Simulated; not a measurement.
Charge is removed step by step from the 6p3/2 level of Cf+, starting from [Hg] 5f10 6p(1/2: 2, 3/2: 4) 7s1. Method: Dirac Kohn-Sham, LDA (Slater exchange, Perdew-Wang correlation), spin-unpolarised, spherical densities, point nucleus; open shells fill j = l - 1/2 first; computed with a radial shooting solver on a logarithmic mesh with Libxc functionals.

| removed (e) | E - E(0) (eV) | eigenvalue (eV) | E minus straight line (eV) |
|---|---|---|---|
| 0 | 0.000 | -28.051 | 0.000 |
| 0.25 | 7.345 | -30.719 | -1.029 |
| 0.5 | 15.365 | -33.454 | -1.382 |
| 0.75 | 24.077 | -36.248 | -1.044 |
| 1 | 33.494 | -39.096 | 0.000 |

Removing the whole electron costs 33.494 eV by Delta-SCF, against 28.051 eV from minus the eigenvalue at the starting occupation. Slater's transition state (half an electron removed) gives 33.454 eV. Integrating minus the eigenvalue over the occupation (Janak's theorem) gives 33.494 eV. The mean slope of the eigenvalue, de/dn, is 11.0 eV per electron.

Timing: 5 timed runs behind this needed 0.24 to 0.25 s of wall time each (median 0.25 s), on one thread (processor not recorded).
